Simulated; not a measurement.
A set of 12 reactions (group exchange), with CCSD(T)/CBS values in kJ/mol:

```csv
reaction,ΔE
`BCB(C)C` + `O[CH2][GeH3]` → `B[CH](O)[GeH3]` + `CB(C)C`,-4.1
`C[Se][AlH][OH]` + `N=CCF` → `C[Se]C=N` + `[OH][AlH][CH2]F`,148.6
`[F][Cd][O][SiH3]` + `C=C=CC` → `C=C=C[SiH3]` + `C[O][Cd][F]`,166.6
`C[SiH](F)CF` + BH₃ → `B[SiH](C)CF` + H–F,158.3
`[SeH]C1CO1` + `F[SiH](F)[SeH]` → `F[Si](F)([SeH])[SeH]` + `C1CO1`,-110.1
`B[CH2][SnH]([Cl])[Cl]` + `BrCI` → `[Cl][SnH]([Cl])[Br]` + `BCCI`,-107.7
`[CH3][GeH2][CH2]Cl` + `C#N` → `[CH3][GeH2][C]#N` + `CCl`,-47.0
`[SiH3]CB[AsH2]` + `N[CH2][InH2]` → `N[CH]([AsH2])[InH2]` + `BC[SiH3]`,46.3
`CO[SiH2][SiH2]O` + `CF` → `CO[SiH2]CF` + `O[SiH3]`,2.0
`C[SiH2]C=O` + `[CH3][InH2]` → `O=C[SiH2][CH2][InH2]` + CH₄,-22.9
`C[Si](C)(Cl)Cl` + `c1ccccc1` → `C[Si](Cl)(Cl)c1ccccc1` + CH₄,-3.1
`C[SiH2]/C(F)=C\F` + `CBr` → `C[SiH2]CBr` + `F/C=C/F`,3.8
```

Calculated with an electronic-structure code (gas phase, PBE0-D4/def2-TZVP geometries, no zero-point term in ΔE). CCSD(T)/CBS adds triple-zeta CCSD(T) − MP2 to the extrapolated MP2 energy (def2 sets, frozen cores). This one scheme is used for every species. Double bonds are as drawn, so ΔE can hold a change between cis and trans. Functionals use def2-TZVPP. B3LYP here is the variant with VWN-RPA as its local correlation; programs differ in this. Elements past krypton have def2 core potentials. For As, Br, Cd, Ge, I, In, Se, Sn outer-core shells are correlated without core-valence functions, which leaves a few kJ/mol of doubt a bond. Scalar relativity is left out up to krypton. Each species was taken in one conformer, which may not be the lowest.

Question: Give the mean, mean absolute and largest difference (level minus CCSD(T)/CBS, kJ/mol) for: PBE-D4, r2SCAN-D4, PBE0-D4, B3LYP-D4, B2PLYP, r2SCAN, B3LYP, HF/def2-TZVPP, MP2/def2-TZVPP, SCS-MP2/def2-TZVPP, CCSD/def2-TZVPP, HF/def2-QZVPP, SCS-MP2/def2-QZVPP, CCSD/CBS(def2). (Best estimate.)

Answer: the program gave:
```csv
level,mean,mean absolute,largest
PBE-D4,-4.5,8.4,-23.8
r2SCAN-D4,-2.0,4.7,-12.0
PBE0-D4,-2.1,5.8,-12.5
B3LYP-D4,-1.6,4.5,-11.6
B2PLYP,0.8,4.8,11.1
r2SCAN,-1.6,5.3,-12.1
B3LYP,0.6,7.4,-11.9
HF/def2-TZVPP,6.4,15.5,32.2
MP2/def2-TZVPP,0.4,3.5,8.5
SCS-MP2/def2-TZVPP,1.6,4.7,11.9
CCSD/def2-TZVPP,2.2,3.2,5.9
HF/def2-QZVPP,6.6,15.8,34.3
SCS-MP2/def2-QZVPP,1.3,4.0,12.3
CCSD/CBS(def2),1.3,2.7,5.2
```

The largest T1 diagnostic in the set is 0.018, for `C[O][Cd][F]` (customary mark 0.02).

CCSD(T)/CBS is a level of theory with its own doubt, and the functionals carry their triple-zeta basis error, so these figures describe this set and don't rank the functionals.

Wall times of runs on species here (2 to 18 atoms): PBE-D4/def2-TZVPP single point (47 runs), 0.2 to 8.5 s each on 2 to 6 threads, plus one NVIDIA H100 GPU for 3 of the runs; r2SCAN-D4/def2-TZVPP single point (47 runs), 0.5 to 11 s each on 2 to 6 threads, plus one NVIDIA H100 GPU for 3 of the runs; MP2/def2-QZVPP single point (39 runs), 3.7 to 48 s each on 2 to 6 threads, plus one NVIDIA H100 GPU for 3 of the runs; PBE0-D4/def2-TZVP vibrational analysis (36 runs), 1.2 s to 4.5 min each on 2 to 4 threads, plus one NVIDIA H100 GPU for one of the runs. They ran on various AMD EPYC, Arm Neoverse and Intel Xeon processors (where recorded). Some hosts and some GPUs were shared with other jobs. The program was a development build.
